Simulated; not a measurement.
Reactions of `CB(F)I`.

Computed with an electronic-structure code on PBE0-D4/def2-TZVP structures; ΔE is electronic, products minus reactants. CBS: MP2 limit from def2 TZ/QZ plus the TZ coupled-cluster correction, frozen cores. This one scheme is used for every species, atoms too. DFT in def2-TZVPP. No spin–orbit coupling; open shells (•) take unrestricted orbitals. Spin–orbit coupling would lower the free atoms: a little for B, C, F; strongly for I. Elements past krypton have def2 core potentials. For I, Se outer-core shells are correlated without core-valence functions, so the limit isn't a true one: a few kJ/mol of doubt a bond, and 10 to 20 or more in all where bonds break to atoms. Scalar relativity is left out up to krypton. Each species was taken in one conformer, which may not be the lowest. Close contacts that the SMILES don't draw, and that count in the energies: I···B 2.66 Å in `BB(C)I`.

```csv
reaction,LDA (SPW92) (kJ/mol)
`CB(F)I` + H₂O → `CB(O)F` + HI,-86
`CB(F)I` → B• + C• + F• + 3 H• + I•,3044
`CB(F)I` + H₂Se → `CB(F)[SeH]` + HI,-5
`CB(F)I` + H–F → `FB(F)I` + CH₄,-128
`CB(F)I` → `C[B]I`• + F•,803
`CB(F)I` + H₂ → `CBI` + H–F,130
`CB(F)I` + BH₃ → `BB(C)I` + H–F,102
`CB(F)I` + H₂ → `CBF` + HI,53
`CB(F)I` + `BCS` → `BB(C)I` + `FCS`,197
`CB(F)I` → `FCBI`,245
```

Q: Give the CCSD(T)/CBS values in the same order. (Best estimate.)

A: Computed: -75, 2658, -1, -125, 707, 116, 125, 51, 219, 246 kJ/mol.

Largest T1 diagnostic: 0.014, for B•.

Wall-clock times of runs on species here (2 to 9 atoms): PBE0-D4/def2-TZVPP single point (18 runs), 0.05 to 7.5 s each; PBE0-D4/def2-TZVP vibrational analysis (18 runs), 0.15 s to 2.7 min each. They ran on 2 threads of various AMD EPYC, Arm Neoverse and Intel Xeon processors (where recorded). Some hosts were shared with other jobs. The program was a development build.
